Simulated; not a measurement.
Reaction (substitution at a C–C bond): `CO[SiH2]CC[Si](F)(F)F` + H₂S → `CO[SiH2]CS` + `C[Si](F)(F)F`

Calculated with an electronic-structure code (gas phase, PBE0-D4/def2-TZVP geometries, no zero-point term in ΔE). CCSD(T)/CBS adds triple-zeta CCSD(T) − MP2 to the extrapolated MP2 energy (def2 sets, frozen cores). This one scheme is used for every species. Functionals use def2-TZVPP. B3LYP here is the variant with VWN-RPA as its local correlation; programs differ in this. Each species was taken in one conformer, which may not be the lowest.

`CO[SiH2]CC[Si](F)(F)F`:

Cartesian coordinates in Å:
```
C -0.988 -0.751 2.612
O -0.270 -0.909 1.412
Si -0.980 -0.985 -0.069
C 0.409 -0.842 -1.314
C 1.426 0.273 -1.031
Si 0.790 1.995 -1.114
F -0.146 2.367 0.104
F -0.050 2.246 -2.430
F 1.978 3.036 -1.112
H -1.598 -1.634 2.833
H -1.643 0.127 2.573
H -0.273 -0.613 3.425
H -1.964 0.126 -0.214
H -1.705 -2.273 -0.258
H 0.927 -1.807 -1.337
H -0.039 -0.718 -2.306
H 2.262 0.220 -1.739
H 1.864 0.142 -0.036
```

H₂S:

Cartesian coordinates in Å:
```
S -0.599 0.142 0.069
H 0.369 -0.238 0.916
H 0.230 0.095 -0.985
```

`CO[SiH2]CS`:

Cartesian coordinates in Å:
```
C -2.028 -0.833 0.039
O -0.642 -0.638 0.194
Si 0.224 0.430 -0.708
C 1.948 0.422 0.002
S 1.936 0.814 1.772
H -2.583 0.102 0.182
H -2.360 -1.550 0.792
H -2.268 -1.234 -0.952
H -0.375 1.790 -0.623
H 0.237 0.000 -2.137
H 2.464 -0.523 -0.185
H 2.530 1.214 -0.479
H 0.917 0.005 2.104
```

`C[Si](F)(F)F`:

Cartesian coordinates in Å:
```
C 0.705 -0.379 0.583
Si -0.596 0.321 -0.493
F -0.394 1.870 -0.724
F -0.609 -0.363 -1.916
F -2.035 0.128 0.127
H 1.690 -0.236 0.135
H 0.696 0.109 1.560
H 0.544 -1.449 0.730
```

Problem. Is it downhill or uphill in electronic energy at CCSD(T)/CBS, and by how much? (An estimate is asked.)

Solution. Computed: Downhill: ΔE = -0.09 eV.

Problem. What do these levels give: B3LYP-D4, ωB97M-V, PBE, PBE0, MP2/def2-QZVPP, CCSD/CBS(def2)? (Best estimate.)

Solution. Computed: B3LYP-D4 -0.06, ωB97M-V -0.07, PBE -0.15, PBE0 -0.14, MP2/def2-QZVPP -0.11, CCSD/CBS(def2) -0.09 eV.

Largest T1 diagnostic among the species: 0.011.

The D4 term adds +0.09 eV with B3LYP and +0.06 eV with PBE0; it sums over pairs of atoms, weighted by their polarisabilities, and B3LYP, whose exchange is more repulsive, gets the larger term. In def2-TZVPP, CCSD(T) changes the Hartree–Fock value by +0.08 eV (the triples alone add −0.00 eV) and MP2 changes it by +0.04 eV.

Wall-clock times of runs on species here (3 to 18 atoms): PBE0-D4/def2-TZVPP single point (4 runs), 0.25 to 16 s each on 2 to 4 threads, plus one NVIDIA H100 GPU for one of the runs; B97M-V/def2-TZVPP single point (3 runs), 0.55 to 12 s each on 2 to 4 threads; CCSD(T)/def2-QZVPP single point, 8 s on 2 threads; PBE0-D4/def2-TZVP relaxation (4 runs), 0.6 to 64 s each on 2 to 4 threads, plus one NVIDIA H100 GPU for one of the runs; MP2/def2-QZVPP single point (3 runs), 13 to 31 s each on 2 to 4 threads, plus one NVIDIA H100 GPU for one of the runs; PBE0-D4/def2-TZVP vibrational analysis (3 runs), 2.9 s to 3.5 min each on 2 to 4 threads. The processor wasn't recorded. Some GPUs were shared with other jobs. The program was a development build.
